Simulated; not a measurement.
Excited configurations of Rn I: one electron is placed in a higher orbital outside [Hg] 6p5. The ground configuration is [Rn]. Calculated with a radial shooting solver on a logarithmic mesh with Libxc functionals: scalar-relativistic Kohn-Sham, PBE, spin-unpolarised, spherical densities, point nucleus. Excitation = E - E(ground); binding = E(ion) - E, where the ion is the core of charge +1; n* = 1/sqrt(2 binding) in atomic units, and the quantum defect is n - n*.

| outer orbital | excitation (eV) | binding (eV) | quantum defect | eigenvalue (eV) |
|---|---|---|---|---|
| 5f | 10.835 | 0.916 | 1.145 | -0.431 |
| 6d | 9.691 | 2.060 | 3.430 | -0.625 |
| 6f | 11.113 | 0.637 | 1.379 | -0.366 |
| 7s | 7.862 | 3.888 | 5.129 | -2.103 |
| 7d | 10.507 | 1.243 | 3.692 | -0.666 |
| 7f | 11.287 | 0.463 | 1.579 | -0.288 |

The Delta-SCF ionisation energy is 11.750 eV (NIST Atomic Spectra Database: 10.749 eV, measured). Self-interaction in the functional shifts the binding energies and quantum defects, so they are the method's values and not measured ones. Spin polarisation and multiplet splitting are left out, so open shells lie too high by an amount that depends on their filling. Spin-orbit splitting is averaged out at the scalar-relativistic level.

Beside tabulated values, note that spin-unpolarised runs miss the spin-polarisation part of the exchange energy of open shells, and scalar-relativistic runs lack spin-orbit coupling.

Time and hardware: 8 timed runs behind this took 0.18 to 0.35 s of wall time each (median 0.22 s), on one thread (processor not recorded).
